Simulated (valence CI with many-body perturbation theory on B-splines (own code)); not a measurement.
The numbers below are computed, except where a source is named.
# Mc43+: what each term of the Hamiltonian does

Method: configuration interaction combined with many-body perturbation theory (CI+MBPT): four valence electrons over a frozen Dirac-Fock core [Xe] 4f14, radial functions for each j: 9 s, 9 p, 10 d, 8 f, 5 g, 3 h, 1 i, with the one-electron correlation potential Σ1, the two-electron term Σ2, the three-electron term Σ3, Breit, model QED; selected CI, second order for the rest (own B-spline code, finite nucleus).

No measured spectrum was set against this ion. As an estimate, large intervals hold to a few tenths of a per cent, small ones and those within an open d or f shell to about a per cent. The list stops below the first excitations out of the core. Only levels of the ground parity were solved; by the run's estimate the other parity begins above the list, which can be wrong where configurations are misplaced. The start configuration was taken from a lighter ion of the sequence.

Each rung adds one term. CI alone is the Dirac-Coulomb CI over the frozen core; QED comes last and gives the full result, which names the levels. Energies are above (5d3/2^4) J=0 on the same rung, in cm⁻¹.

Levels are named by their leading jj configuration (3d3/2^4 stands for four electrons in 3d with j = 3/2), which in mixed levels can hold well under half, so a name can repeat and another be missing. Letters in brackets count levels of one name in rising energy.

```
                    Level  CI alone
      (5d3/2^3 5d5/2) J=1    355602
      (5d3/2^3 5d5/2) J=4    394726
      (5d3/2^3 5d5/2) J=2    402236
      (5d3/2^3 5d5/2) J=3    411143
(5d3/2^2 5d5/2^2) J=2 [a]    734708
(5d3/2^2 5d5/2^2) J=0 [a]    735858
(5d3/2^2 5d5/2^2) J=4 [a]    749112
(5d3/2^2 5d5/2^2) J=3 [a]    752146
    (5d3/2^2 5d5/2^2) J=5    766600
    (5d3/2^2 5d5/2^2) J=6    778643
    (5d3/2^2 5d5/2^2) J=1    776531
(5d3/2^2 5d5/2^2) J=3 [b]    784766
(5d3/2^2 5d5/2^2) J=4 [b]    791539
(5d3/2^2 5d5/2^2) J=2 [b]    792706
(5d3/2^2 5d5/2^2) J=2 [c]    825255
(5d3/2^2 5d5/2^2) J=4 [c]    842141
```

Task: What do these energies become with core correlation, Breit and QED?

Result: (5d3/2^3 5d5/2) J=1 355508 (-94); (5d3/2^3 5d5/2) J=4 391448 (-3278); (5d3/2^3 5d5/2) J=2 399869 (-2367); (5d3/2^3 5d5/2) J=3 407732 (-3411); (5d3/2^2 5d5/2^2) J=2 [a] 733880 (-829); (5d3/2^2 5d5/2^2) J=0 [a] 735988 (+130); (5d3/2^2 5d5/2^2) J=4 [a] 746613 (-2499); (5d3/2^2 5d5/2^2) J=3 [a] 749624 (-2522); (5d3/2^2 5d5/2^2) J=5 762025 (-4574); (5d3/2^2 5d5/2^2) J=6 772842 (-5801); (5d3/2^2 5d5/2^2) J=1 774300 (-2231); (5d3/2^2 5d5/2^2) J=3 [b] 781138 (-3628); (5d3/2^2 5d5/2^2) J=4 [b] 786831 (-4709); (5d3/2^2 5d5/2^2) J=2 [b] 789407 (-3299); (5d3/2^2 5d5/2^2) J=2 [c] 823326 (-1929); (5d3/2^2 5d5/2^2) J=4 [c] 836517 (-5624).

Task: How does the ionisation energy move along the ladder, and which term matters most?

Result: CI alone 1679.6, + Σ1 1682.4, + Σ2 1684.5, + Σ3 1684.4, + Breit 1682.9, + QED 1683.0 eV. The largest step is Σ1, 2.8 eV.

The calculation behind this took 2.4 min of wall time on one thread of Arm Neoverse V1. The host was shared with other jobs.
